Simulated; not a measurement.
Reactions of C₂H₇NOSi, SMILES `C=N[SiH](C)O`.

Gas-phase electronic energies from the program, PBE0-D4/def2-TZVP geometries. CBS: MP2 limit from def2 TZ/QZ plus the TZ coupled-cluster correction, frozen cores. This one scheme is used for every species. DFT in def2-TZVPP. For Br, Ga outer-core shells are correlated without core-valence functions, which leaves a few kJ/mol of doubt a bond. Scalar relativity is left out up to krypton. Each species was taken in one conformer, which may not be the lowest.

```
                                             reaction  ωB97X-V (eV)  CCSD(T)/CBS(def2) (eV)
                       `C=N[SiH](C)O` → `CN1C[SiH]1O`          1.21                    1.31
`C=N[SiH](C)O` + `[GaH3]` → `C=N[SiH](O)[GaH2]` + CH₄          0.03                   -0.02
                       `C=N[SiH](C)O` → `C=NCO[SiH3]`          1.82                    1.93
          `C=N[SiH](C)O` + H₂S → `C[SiH](O)S` + `C=N`         -0.19                   -0.20
                   `C=N[SiH](C)O` → `C=NC` + `O[SiH]`          3.17                    3.12
          `C=N[SiH](C)O` + H₂S → `C=N[SiH](O)S` + CH₄         -0.68                   -0.69
         `C=N[SiH](C)O` + HBr → `C=N[SiH](O)Br` + CH₄         -1.06                   -1.09
                      `C=N[SiH](C)O` → `N[Si]1(O)CC1`          0.20                    0.24
                      `C=N[SiH](C)O` → `C[Si]1(N)CO1`          0.47                    0.55
                     `C=N[SiH](C)O` → `C[SiH2]C(N)=O`          1.03                    1.23
```

Largest T1 diagnostic: 0.016, for `O[SiH]`.

Wall-clock times of runs on species here (2 to 12 atoms): PBE0-D4/def2-TZVPP single point (17 runs), 0.25 to 6.5 s each on 2 to 4 threads; PBE0-D4/def2-TZVP vibrational analysis (15 runs), 1.7 s to 2.7 min each on 2 to 4 threads, plus one NVIDIA H100 GPU for one of the runs. They ran on various AMD EPYC, Arm Neoverse and Intel Xeon processors (where recorded). Some hosts and some GPUs were shared with other jobs. The program was a development build.
